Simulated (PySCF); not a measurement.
Several orderings of computed values.

Each SMILES stands for a single optimised conformer of the isolated species, non-relativistic unless stated; the electronic structure was computed with PySCF and density fitting.

Dipoles, sizes and rotational constants follow the conformer. The torsions of the flexible species, by atom-mapped SMILES:
- `[CH3:1][O:2][CH:3]([O:4][CH3:5])/[C:6]([CH3:7])=[C:8](\[CH3:9])[F:10]`: C1–O2–C3–O4 170°, O2–C3–O4–C5 -65°, O2–C3–C6–C7 128°
- `[CH3:1][O:2][CH2:3][C@@:4]([F:5])([O:6][CH3:7])[CH:8]1[CH2:9][CH2:10]1`: C1–O2–C3–C4 -78°, O2–C3–C4–F5 60°, C3–C4–O6–C7 177°, C3–C4–C8–C9 -52°

The conformers of `CCC[C@@H]1OCCO[C@@H]1F` and `CO[C@@H]1CC[C@@H](CF)CO1` aren't listed.

Problem. Rank by lowest singlet excitation, lowest first (TDDFT PBE0/def2-SVPD at PBE0-D3(BJ)/def2-SVP geometries).
A. `COC(OC)/C(C)=C(\C)F`
B. `CO[C@@H]1CC[C@@H](CF)CO1`
C. `CCC[C@@H]1OCCO[C@@H]1F`
D. `FC(F)(F)[SiH3]`
E. `COC[C@@](OC)(C1CC1)F`

Solution. A (6.37 eV), C (6.93 eV), E (7.12 eV), B (7.25 eV), D (8.71 eV).

Problem. Rank by HOMO–LUMO gap, highest first (PBE0/def2-SVPD at PBE0-D3(BJ)/def2-SVP geometries).
A. `COC[C@@](F)(OC)C1CC1`
B. `CO[C@@H]1CC[C@@H](CF)CO1`
C. `COC(OC)/C(C)=C(\C)F`
D. `FC(F)(F)[SiH3]`

Solution. D (9.80 eV), B (8.33 eV), A (8.16 eV), C (7.17 eV).

Problem. By how much do the two ends of that ranking differ?

Solution. By 2.63 eV, between `FC(F)(F)[SiH3]` and `COC(OC)/C(C)=C(\C)F`.

Problem. Rank by HOMO energy, highest first (PBE0/def2-SVPD at PBE0-D3(BJ)/def2-SVP geometries).
A. `FC(F)(F)[SiH3]`
B. `COC(OC)/C(C)=C(\C)F`
C. `COC[C@@](F)(OC)C1CC1`
D. `CO[C@@H]1CC[C@@H](CF)CO1`

Solution. B (-6.81 eV), C (-7.47 eV), D (-7.75 eV), A (-9.73 eV).

Problem. Rank by lowest triplet excitation (Tamm–Dancoff), lowest first (TDA PBE0/def2-SVPD at PBE0-D3(BJ)/def2-SVP geometries).
A. `FC(F)(F)[SiH3]`
B. `CO[C@@H]1CC[C@@H](CF)CO1`
C. `COC(OC)/C(C)=C(\C)F`
D. `CCC[C@@H]1OCCO[C@@H]1F`
E. `COC[C@@](F)(OC)C1CC1`

Solution. C (4.09 eV), D (6.74 eV), E (6.97 eV), B (7.16 eV), A (7.81 eV).

Problem. By how much do the two ends of that ranking differ?

Solution. By 3.72 eV, between `FC(F)(F)[SiH3]` and `COC(OC)/C(C)=C(\C)F`.

Problem. Rank by vertical ionisation energy, highest first (ΔSCF PBE0/def2-SVPD at PBE0-D3(BJ)/def2-SVP geometries).
A. `FC(F)(F)[SiH3]`
B. `C1O[C@@H](CC[C@H]1CF)OC`
C. `CCC[C@@H]1OCCO[C@@H]1F`
D. `COC(OC)/C(C)=C(\C)F`
E. `COC[C@@](F)(OC)C1CC1`

Solution. A (12.09 eV), B (9.65 eV), E (9.38 eV), C (9.27 eV), D (8.69 eV).

Run times: 5 timed runs behind this (TDDFT PBE0/def2-SVPD; inputs of 8 to 23 atoms) needed 2 to 24 min of wall time each (median 7.9 min), on one thread of Arm Neoverse N1 or Arm Neoverse V2 (where recorded). Some hosts were shared, so the times are rough.
